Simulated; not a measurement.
Exchange energies: the exact (Fock) value of the Kohn-Sham orbitals and density-functional approximations, in hartree. Species: Al2+ [Ne] 3s1; Ra81+ [He] 2s2 2p3. Calculated with a radial shooting solver on a logarithmic mesh with Libxc functionals: non-relativistic Kohn-Sham, exchange-only LDA, spin-polarised, spherical densities, point nucleus. Every spin shell is full or empty, so the densities are truly spherical. Functionals are evaluated on that one density, not self-consistently.

functional      Al2+     Ra81+
exact       -17.5910  -110.610
LDA          -16.101   -100.17
PBEsol       -16.953   -105.96
PW91         -17.576   -109.91
PW86         -17.708   -110.66
WC           -17.299   -108.10
r2SCAN       -17.612   -110.36
TASK         -17.108   -107.83
MVS          -17.566   -110.08

Cost: of two timed runs behind this, the shorter took 0.12 s of wall time and the longer 0.18 s, on one thread (processor not recorded).
